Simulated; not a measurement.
Isolated molecules relaxed with PBE0-D4/def2-TZVP; ΔE leaves out vibrations. CBS: MP2 limit from def2 TZ/QZ plus the TZ coupled-cluster correction, frozen cores. DFT in def2-TZVPP. B3LYP here is the variant with VWN-RPA as its local correlation; programs differ in this. Each species was taken in one conformer, which may not be the lowest.

Reaction (redistribution): `[F][Al]([F])[SiH3]` + `C[SiH2][SiH]1[CH2][AlH]1` → `C[SiH2][Al]([F])[SiH3]` + `F[SiH]1[CH2][AlH]1`

`[F][Al]([F])[SiH3]`:

Z-matrix (Å, degrees):
```
Si
Al 1 2.431
H 1 1.488 2 109.6
H 1 1.486 2 111.0 3 -120.5
H 1 1.488 2 109.7 3 118.9
F 2 1.644 1 120.8 3 -59.9
F 2 1.643 1 122.2 3 120.1
```

`C[SiH2][SiH]1[CH2][AlH]1`:

Z-matrix (Å, degrees):
```
C
Si 1 1.879
H 1 1.092 2 110.7
H 1 1.092 2 110.6 3 -119.7
H 1 1.093 2 110.8 3 120.2
Si 2 2.326 1 113.8 3 56.7
H 2 1.495 1 109.4 3 -61.9
H 2 1.491 1 110.0 3 -179.3
Al 6 2.326 2 116.7 1 -133.3
C 6 1.941 2 111.6 1 -74.5
H 6 1.492 2 113.8 1 59.1
H 9 1.581 6 164.7 2 -79.8
H 10 1.090 6 118.3 2 16.4
H 10 1.096 6 112.3 2 144.8
```

`C[SiH2][Al]([F])[SiH3]`:

```xyz
13

C    -1.154   -0.715   -1.729
Si    0.202    0.589   -1.660
Al    1.069    0.909    0.619
F     2.235    2.068    0.832
Si    0.371   -0.295    2.648
H    -2.003   -0.430   -1.104
H    -0.786   -1.681   -1.373
H    -1.514   -0.845   -2.751
H    -0.321    1.886   -2.183
H     1.325    0.191   -2.561
H    -0.108   -1.666    2.308
H     1.457   -0.423    3.659
H    -0.773    0.414    3.295
```

`F[SiH]1[CH2][AlH]1`:

```xyz
8

F    -1.935    0.014   -1.578
Si   -0.601   -0.506   -0.850
C    -0.182    0.097    0.868
Al    1.414    0.465   -0.230
H    -0.634   -1.992   -0.901
H    -0.433    1.174    0.955
H    -0.462   -0.399    1.796
H     2.832    1.147   -0.060
```

| level | ΔE (kJ/mol) |
| --- | --- |
| PBE-D4 | 75.0 |
| B3LYP-D4 | 77.5 |
| B2PLYP | 78.0 |
| PBE | 71.9 |
| PBE0 | 74.1 |
| MP2/def2-TZVPP | 87.2 |
| SCS-MP2/def2-TZVPP | 82.3 |
| SCS-MP2/def2-QZVPP | 82.7 |

**Question.** What does CCSD(T)/CBS give? (Best estimate.)

**Answer.** The program gave: +80.9 kJ/mol. The listed levels differ from it by -5.9, -3.4, -2.9, -9.0, -6.8, 6.3, 1.4, 1.8 kJ/mol.

Largest T1 diagnostic among the species: 0.014.

In def2-TZVPP, CCSD(T) changes the Hartree–Fock value by +9.4 kJ/mol (the triples alone add +1.5 kJ/mol) and MP2 changes it by +16.0 kJ/mol. The D4 term adds +5.1 kJ/mol with B3LYP and +2.7 kJ/mol with PBE0; it sums over pairs of atoms, weighted by their polarisabilities, and B3LYP, whose exchange is more repulsive, gets the larger term.

CCSD(T)/CBS has its own doubt, a few kJ/mol and more with outer-core shells, so smaller differences from it don't rank the levels.

Wall times of runs on species here (7 to 14 atoms): PBE-D4/def2-TZVPP single point (4 runs), 2.1 to 3.9 s each on 2 to 4 threads; PBE0-D4/def2-TZVPP single point (4 runs), 2.7 to 5 s each on 2 to 4 threads; B3LYP-D4/def2-TZVPP single point (4 runs), 3.5 to 8 s each on 2 to 4 threads; PBE0-D4/def2-TZVP relaxation (4 runs), 18 s to 2.2 min each on 2 to 4 threads; PBE0-D4/def2-TZVP vibrational analysis (2 runs), 77 to 95 s each on 2 threads; CCSD(T)/def2-TZVPP single point (4 runs), 50 s to 14 min each on 2 to 4 threads. They ran on Arm Neoverse V1 or Arm Neoverse V2 (where recorded). Some hosts were shared with other jobs. The program was a development build.
